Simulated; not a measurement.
All-electron atom: Lr XXXV in [Xe] 4f14 5d1. Calculated with a radial shooting solver on a logarithmic mesh with Libxc functionals: non-relativistic Kohn-Sham, LDA (Slater exchange, Perdew-Wang correlation), spin-unpolarised, spherical densities, point nucleus; relativity is left out, which matters for an element this heavy.

Unscreened Slater integrals over Kohn-Sham orbitals (eV).

\begin{tabular}{lr}
integral & value \\ \hline
F0(5d,5d) & 40.444 \\
F2(5d,5d) & 21.411 \\
F4(5d,5d) & 14.874 \\
F0(5d,5p) & 40.948 \\
F2(5d,5p) & 21.811 \\
G1(5d,5p) & 27.642 \\
G3(5d,5p) & 17.766 \\
F0(5d,5s) & 41.217 \\
G2(5d,5s) & 21.616 \\
F0(5d,4f) & 50.397 \\
F2(5d,4f) & 15.441 \\
F4(5d,4f) & 7.8736 \\
G1(5d,4f) & 4.3046 \\
G3(5d,4f) & 4.7059 \\
G5(5d,4f) & 4.0281 \\
F0(5p,5p) & 41.499 \\
F2(5p,5p) & 22.334 \\
F0(5p,5s) & 41.783 \\
G1(5p,5s) & 28.901 \\
F0(5p,4f) & 51.234 \\
F2(5p,4f) & 16.089 \\
G2(5p,4f) & 4.4212 \\
G4(5p,4f) & 4.2910 \\
F0(5s,5s) & 42.080 \\
F0(5s,4f) & 51.725 \\
G3(5s,4f) & 4.4329 \\
F0(4f,4f) & 88.256 \\
F2(4f,4f) & 46.643 \\
F4(4f,4f) & 30.405 \\
F6(4f,4f) & 22.234 \\
\end{tabular}

Derived for the open shells (J is the average intra-shell exchange parameter used in DFT+U). 5d: Racah B = F2/49 - 5 F4/441 = 0.2683 eV, C = 35 F4/441 = 1.180 eV, C/B = 4.40, F4/F2 = 0.695, J = (F2 + F4)/14 = 2.592 eV.

Time and hardware: the run behind this took 0.1 s on one thread (processor not recorded).
